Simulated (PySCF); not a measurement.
Input for PySCF:
```python
from pyscf import gto, scf, dft

mol = gto.M(
    atom='''
O    -0.004341    0.047931    1.169040
C     0.016995    1.220550    0.394784
C    -0.017605   -1.044580    0.366982
C     0.015536    0.752944   -0.919969
C    -0.006104   -0.664033   -0.938463
H    -0.034597   -2.019360    0.839172
H     0.028937    1.373996   -1.813766
H    -0.012541   -1.327370   -1.797730
''',
    basis='lanl2dz',
    charge=-1,
    spin=0,
    verbose=4,
)

mf = dft.RKS(mol)
mf.xc = 'camb3lyp'
mf = mf.density_fit(auxbasis='def2-universal-jkfit')
mf.kernel()
mf.analyze()
```

**Question.** What is the computed nuclear repulsion energy (DF-CAMB3LYP/LANL2DZ (PySCF))?

**Answer.** 151.0358 Eh

**Question.** Estimate the total energy that DF-CAMB3LYP/LANL2DZ returns for this input.

**Answer.** -229.2175 Eh

**Question.** Predict the number of basis functions from DF-CAMB3LYP/LANL2DZ.

**Answer.** 51

**Question.** Predict the HOMO-LUMO gap from DF-CAMB3LYP/LANL2DZ.

**Answer.** 8.17 eV. The anion's LUMO lies above zero, so it is unbound, and its energy is set by the basis, which has no diffuse functions. Adding them would lower the gap.
